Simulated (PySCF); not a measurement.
## Identify the compound

The spectra below were simulated for a compound C₄H₅F₃N₂.

1H NMR (400 MHz, computed): δ 6.11 (m, 1H), 6.01 (m, 1H), 2.23 (s, 3H).

13C{1H} NMR (computed): δ 131.8, 116.2, 112.2, 20.1.

- shieldings: GIAO PBE0/pcSseg-1
- structure optimised with GFN2-xTB
- code: PySCF
- one computed conformer, one averaged value for each set of equivalent atoms, gas phase, relativity neglected

References, each an isolated molecule treated in the same way: 1H (31.72 ppm), 13C (186.93 ppm) against TMS.

Q: Propose a structure and justify it.

A: 
Rings plus π bonds: 2 (no ring in the answer). 4 carbon signals for 4 carbons: no two carbons are equivalent. Carbon types of the structure: 2 × C, 1 × CH2, 1 × CH3, which accounts for all hydrogens. δC 131.8: CF3 carbon; 3 electronegative neighbours deshield it. δC 116.2, 112.2: C=N carbon. δC 20.1: methyl carbon; aliphatic region, no heteroatom directly attached. δH 6.11, 6.01: hydrogen on a C=N carbon. δH 2.23: hydrogen on a methyl carbon.

Structure: `FC(/C(=N\N=C)C)(F)F`.

The shifts were computed for this structure.

Splittings by 19F in the carbon and heteronuclear signals aren't shown, as no couplings were computed. Shifts are as computed. Against solution values, carbons near 30 ppm lie about +3 ppm off and those near 130 ppm about +5 ppm. Of 1211 compounds with measured shifts, 218 miss one by over three times the rms of a fit or turn the order of signals round; such compounds aren't used in these exercises. No couplings were computed; multiplicities are counted from neighbouring protons, with m where these are inequivalent, close in shift, in a saturated or five-membered ring or joined by F or P, and br s for small geminal =CH2 splittings.

Cost: the PBE0/pcSseg-1 NMR shielding run behind this (14 atoms in its input) took 27 s of wall time on one thread of Arm Neoverse V1, with a peak memory of 0.79 GiB. The host was shared, so the time is rough.
